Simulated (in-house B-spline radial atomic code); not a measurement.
Ionisation energies along the 45-electron series, configuration 1s2 2s2 2p6 3s2 3p6 3d10 4s2 4p6 4d3/2(4) 4d5/2(5), as differences of self-consistent energies. Dirac energy differences include first-order Breit, QED and recoil terms. NIST's values go from ground level to ground level; the uncertainty of those that are theory runs from under 0.1 % in few-electron ions to several per cent in heavy many-electron ones. Computed with a B-spline radial code for spherical atoms: Dirac-Hartree-Fock, jj configuration that fills j = l - 1/2 first, finite nuclei.

A number in brackets counts the electrons of a j subshell.

```csv
ion,configuration after,ionisation energy (eV),IE/(q+1)² (eV),-ε less Coulomb ΔSCF (eV),Breit and QED recoil part (eV),tabulated value (eV),tabulated kind,computed minus tabulated (eV)
Lu26+,[Kr] 4d3/2(4) 4d5/2(4),987.0,1.3538,1.5291,-0.31955,985,tabulated theory,2.0
Hf27+,[Kr] 4d3/2(4) 4d5/2(4),1048.8,1.3378,1.5311,-0.35543,1047,tabulated theory,1.8
Ta28+,[Kr] 4d3/2(4) 4d5/2(4),1112.4,1.3227,1.5332,-0.39354,1110,tabulated theory,2.4
W29+,[Kr] 4d3/2(4) 4d5/2(4),1177.7,1.3085,1.5352,-0.43391,1180,semi-empirical,-2.3
Re30+,[Kr] 4d3/2(4) 4d5/2(4),?,?,?,?,?,tabulated theory,?
Os31+,[Kr] 4d3/2(4) 4d5/2(4),1313.5,1.2827,1.5394,-0.52168,1311,tabulated theory,2.5
Ir32+,[Kr] 4d3/2(4) 4d5/2(4),?,?,?,?,?,tabulated theory,?
Pt33+,[Kr] 4d3/2(4) 4d5/2(4),1456.2,1.2597,1.5435,-0.61922,1454,tabulated theory,2.2
Au34+,[Kr] 4d3/2(4) 4d5/2(4),1530.2,1.2491,1.5455,-0.6718,1527,tabulated theory,3.2
Hg35+,[Kr] 4d3/2(4) 4d5/2(4),1605.9,1.2391,1.5475,-0.72697,1603,tabulated theory,2.9
Tl36+,[Kr] 4d3/2(4) 4d5/2(4),1683.3,1.2296,1.5495,-0.78483,1681,tabulated theory,2.3
Pb37+,[Kr] 4d3/2(4) 4d5/2(4),?,?,?,?,?,tabulated theory,?
Bi38+,[Kr] 4d3/2(4) 4d5/2(4),1843.3,1.2119,1.5534,-0.90879,1840,tabulated theory,3.3
Po39+,[Kr] 4d3/2(4) 4d5/2(4),1925.9,1.2037,1.5553,-0.97503,1923,tabulated theory,2.9
At40+,[Kr] 4d3/2(4) 4d5/2(4),2010.2,1.1958,1.5572,-1.0442,2007,tabulated theory,3.2
Rn41+,[Kr] 4d3/2(4) 4d5/2(4),2096.3,1.1884,1.559,-1.1162,2094,tabulated theory,2.3
```

**Question.** Fill in the row of Re30+.

**Answer.** ionisation energy (eV): 1244.7; IE/(q+1)² (eV): 1.2952; -ε less Coulomb ΔSCF (eV): 1.5373; Breit and QED recoil part (eV): -0.47661; tabulated value (eV): 1242; computed minus tabulated (eV): 2.7.

**Question.** Fill in the row of Ir32+.

**Answer.** ionisation energy (eV): 1384.0; IE/(q+1)² (eV): 1.2709; -ε less Coulomb ΔSCF (eV): 1.5414; Breit and QED recoil part (eV): -0.5692; tabulated value (eV): 1381; computed minus tabulated (eV): 3.0.

**Question.** Fill in the row of Pb37+.

**Answer.** ionisation energy (eV): 1762.4; IE/(q+1)² (eV): 1.2205; -ε less Coulomb ΔSCF (eV): 1.5515; Breit and QED recoil part (eV): -0.84541; tabulated value (eV): 1760; computed minus tabulated (eV): 2.4.

Cost: 32 timed runs behind this needed 0.36 to 1.2 s of wall time each (median 0.58 s), on one thread (processor not recorded).
